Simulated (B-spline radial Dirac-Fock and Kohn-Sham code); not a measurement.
The N5-O23O23 Auger spectrum of Pa⁵⁺

System: the Pa⁵⁺ ion, configuration [Xe] 4f14 5d10 6s2 6p6, inside a Watson sphere of charge -5 and radius 1.8 Å (a model of the Madelung potential; inside it an electron's potential energy is raised by 40.0 eV).

These are calculated numbers from a radial B-spline solver; the model is Dirac-Fock (average of configuration) total-energy differences with a finite nucleus, the Breit interaction including its frequency dependence, and self-energy and vacuum-polarisation corrections. The two-hole levels come from diagonalising the Coulomb interaction among the jj configurations; intensities are independent-particle Coulomb rates. Kinetic energies are from the vacuum level. Electron correlation is not included.

```
kinetic energy (eV)  J  leading jj holes (weight)  leading LS term (weight)  intensity (%)
              166.3  0                O2O2 (1.00)                ³P0 (0.62)            5.1
              218.6  2                O2O3 (1.00)                ¹D2 (0.70)           72.0
              221.4  1                O2O3 (1.00)                ³P1 (1.00)            1.8
              266.1  0                O3O3 (1.00)                ¹S0 (0.62)            0.8
              271.4  2                O3O3 (1.00)                ³P2 (0.70)           20.3
```

The strongest line, by its leading LS label ¹D2, lies at 218.6 eV. The mean weight of the leading component is 1.00 in jj and 0.73 in LS coupling, so jj labels describe these levels better.
